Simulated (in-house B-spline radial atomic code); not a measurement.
## Ionising Th VIII (Th7+) with different functionals

Computed with a radial B-spline atomic code at the basis-set limit: four-component Dirac-Coulomb Hamiltonian, Fermi nucleus of rms radius 5.7848 fm, spin-restricted, spherical fractional occupations for the functionals. The ionisation energy is the difference of two self-consistent energies, [Xe] 4f14 5d10 6s2 6p3 → [Xe] 4f14 5d10 6s2 6p2, without Breit or QED terms; ε is the level of the shell that loses the electron (mean over j). The electron is taken from both j subshells in proportion to 2j + 1, so the result is a j average, not the step between ground levels.

Hybrids are left out here: with spherical fractional occupations of an open shell their exact exchange keeps a self-interaction that integer-occupation calculations don't have.

| method | rung | ΔSCF (eV) | -ε(6p) (eV) |
| --- | --- | --- | --- |
| LDA VWN5 | LDA | 100.10 | 93.49 |
| relativistic LDA | LDA | 99.99 | 93.38 |
| LDA PW92 | LDA | 100.10 | 93.48 |
| LDA exchange-only | LDA | 98.47 | 91.86 |
| PBE | GGA | 99.62 | 93.04 |
| PBEsol | GGA | 99.73 | 93.16 |
| BLYP | GGA | 99.56 | 92.95 |
| RPBE | GGA | 99.48 | 92.93 |
| PW91 | GGA | 99.75 | 93.17 |
| BP86 | GGA | 99.82 | 93.24 |
| AM05 | GGA | 99.74 | 93.17 |
| OLYP | GGA | 99.61 | 93.09 |

**Question.** How do they compare with the NIST value?

**Answer.** NIST lists 95 eV ± 2.1 (tabulated theory, ground level to ground level). Errors run from +3.47 to +5.10 eV. The correlated functionals all miss on the same side by more than they spread, so the cause is common to them (Breit-QED terms, spin polarisation, the choice among j levels, multiplet and fine-structure energies, or a listed next ion that isn't the cheapest removal here) and closeness doesn't rank the functionals.

Timing: 12 timed runs behind this needed 1.8 to 2.1 s of wall time each (median 1.9 s), on one thread (processor not recorded).
